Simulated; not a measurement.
The numbers below are computed, except where a source is named.
Kinetic energies: the exact non-interacting value of the Kohn-Sham orbitals and orbital-free approximations, as 100 (|E| - |E exact|)/|E exact|, negative where the magnitude is too small. Species: Nd31+ [Ar] 3d10 4s1; Ag45+ [He]; Si3+ [Ne] 3s1; Sn4+ [Kr] 4d10. Code: a radial shooting solver on a logarithmic mesh with Libxc functionals. Model: non-relativistic Kohn-Sham, exchange-only PBE, spin-polarised, spherical densities, point nucleus. Every spin shell is full or empty, so the densities are truly spherical. Functionals are evaluated on that one density, not self-consistently.

| functional | Nd31+ | Ag45+ | Si3+ | Sn4+ |
|---|---|---|---|---|
| exact (hartree) | 8773.19 | 2179.13 | 286.703 | 6018.99 |
| Thomas-Fermi | -5.14 | -8.30 | -7.55 | -5.29 |
| TF + vW/9 | -0.49 | +2.81 | -0.45 | -0.67 |
| LC94 | +0.23 | +2.30 | +0.19 | +0.07 |
| APBEK | +0.28 | +2.14 | +0.32 | +0.13 |
| revAPBEK | +0.46 | +3.04 | +0.71 | +0.31 |
| Thakkar | -0.41 | +2.50 | +0.03 | -0.57 |
| Pearson | -0.81 | -2.27 | -1.71 | -0.92 |
| PG1 | +15.57 | +55.38 | +26.69 | +15.11 |
| Ernzerhof | -0.16 | +6.77 | +0.30 | -0.39 |

Time and hardware: 4 timed runs behind this needed 0.04 to 0.15 s of wall time each, on one thread (processor not recorded).
